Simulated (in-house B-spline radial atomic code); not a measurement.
Successive ionisation energies of americium; each step leads to the configuration of the next row (after the last: [Kr] 4d10 4f3). Dirac energy differences include first-order Breit, QED and recoil terms. NIST's values go from ground level to ground level; the uncertainty of those that are theory runs from under 0.1 % in few-electron ions to several per cent in heavy many-electron ones. Computed with an all-electron radial atomic-structure program (B-spline basis): Dirac-Hartree-Fock, average of the configuration, finite nuclei.

| ion | configuration | ionisation energy (eV) | tabulated value (eV) | tabulated kind | computed minus tabulated (eV) | highest orbital | largest mean radius (bohr) |
| --- | --- | --- | --- | --- | --- | --- | --- |
| Am32+ | [Kr] 4d10 4f14 5s2 5p1 | 1061.0 | 1130 | tabulated theory | -69.0 | 5p3/2 | 0.64306 |
| Am33+ | [Kr] 4d10 4f14 5s2 | 1225.5 | 1240 | tabulated theory | -14.5 | 5s1/2 | 0.57804 |
| Am34+ | [Kr] 4d10 4f14 5s1 | 1266.8 | 1280 | tabulated theory | -13.2 | 5s1/2 | 0.57456 |
| Am35+ | [Kr] 4d10 4f14 | 1515.6 | 1410 | tabulated theory | 105.6 | 4f7/2 | 0.33528 |
| Am36+ | [Kr] 4d10 4f13 | 1583.5 | 1490 | tabulated theory | 93.5 | 4f7/2 | 0.33321 |
| Am37+ | [Kr] 4d10 4f12 | 1652.6 | 1570 | tabulated theory | 82.6 | 4f7/2 | 0.33114 |
| Am38+ | [Kr] 4d10 4f11 | ? | ? | tabulated theory | ? | ? | ? |
| Am39+ | [Kr] 4d10 4f10 | ? | ? | tabulated theory | ? | ? | ? |
| Am40+ | [Kr] 4d10 4f9 | 1866.0 | 1820 | tabulated theory | 46.0 | 4f7/2 | 0.32501 |
| Am41+ | [Kr] 4d10 4f8 | 1939.3 | 1900 | tabulated theory | 39.3 | 4f7/2 | 0.32299 |
| Am42+ | [Kr] 4d10 4f7 | 2013.6 | 1980 | tabulated theory | 33.6 | 4f7/2 | 0.32122 |
| Am43+ | [Kr] 4d10 4f6 | ? | ? | tabulated theory | ? | ? | ? |
| Am44+ | [Kr] 4d10 4f5 | 2165.3 | 2160 | tabulated theory | 5.3 | 4f7/2 | 0.31815 |
| Am45+ | [Kr] 4d10 4f4 | 2242.7 | 2240 | tabulated theory | 2.7 | 4f7/2 | 0.31662 |

Fill in the row of Am38+.

ionisation energy (eV): 1722.7; tabulated value (eV): 1650; computed minus tabulated (eV): 72.7; highest orbital: 4f7/2; largest mean radius (bohr): 0.32908.

Fill in the row of Am39+.

ionisation energy (eV): 1793.8; tabulated value (eV): 1730; computed minus tabulated (eV): 63.8; highest orbital: 4f7/2; largest mean radius (bohr): 0.32704.

Fill in the row of Am43+.

ionisation energy (eV): 2088.9; tabulated value (eV): 2070; computed minus tabulated (eV): 18.9; highest orbital: 4f7/2; largest mean radius (bohr): 0.31969.

Where a p, d or f electron is removed, the computed value is a mean over both j, so part of the spin-orbit splitting enters the gap to the tabulated one, beside averaging over terms, missing correlation and the tabulated value's own uncertainty.

Run times: 15 timed runs behind this took 0.57 to 1.7 s of wall time each (median 0.79 s), on one thread (processor not recorded).
